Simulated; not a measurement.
Problem. Rn3+, 83 electrons, occupied as [Xe] 4f14 5d10 6s1 6p4 (not the ground configuration). Method: scalar-relativistic Kohn-Sham, PBEsol, spin-polarised, spherical densities, point nucleus; open shells are filled with parallel spins first (spin-orbit coupling, left out, can overturn this in heavy ions); computed with a radial shooting solver on a logarithmic mesh with Libxc functionals. Some entries of the table are withheld. Estimate them.

orbital  occ.  eigenvalue (eV)  <r> (bohr)
1s up       1        -98653.54     0.01503
1s down     1        -98653.43     0.01503
2s up       1        -17991.86     0.06323
2s down     1        -17991.81     0.06323
2p up       3        -15256.37     0.05801
2p down     3        -15256.30     0.05801
3s up       1        -4437.493      0.1631
3s down     1        -4437.428      0.1631
3p up       3        -3664.402      0.1660
3p down     3        -3664.332      0.1660
3d up       5        -2925.188      0.1506
3d down     5        -2925.123      0.1506
4s up       1        -1082.893      0.3566
4s down     1        -1082.788      0.3566
4p up       3        -829.8696      0.3818
4p down     3        -829.7555      0.3818
4d up       5        -552.4612      0.3988
4d down     5        -552.3331      0.3988
4f up       7        -250.0330      0.4071
4f down     7        -249.8949      0.4071
5s up       1        -234.8216      0.7682
5s down     1        -234.5493      0.7679
5p up       3              (1)      0.8700
5p down     3              (2)      0.8686
5d up       5              (3)       1.071
5d down     5              (4)       1.062
6s up       1         -53.0560       1.766
6s down     0         -50.6673       1.759
6p up       3         -36.4422       2.128
6p down     1         -33.9623       2.151

Solution. 
(1) 5p up eigenvalue (eV): -160.8405
(2) 5p down eigenvalue (eV): -160.5224
(3) 5d up eigenvalue (eV): -79.1812
(4) 5d down eigenvalue (eV): -78.5014

The calculation behind this took 0.44 s (wall time) on one thread of Arm Neoverse N1. The host was shared, so the time is rough.
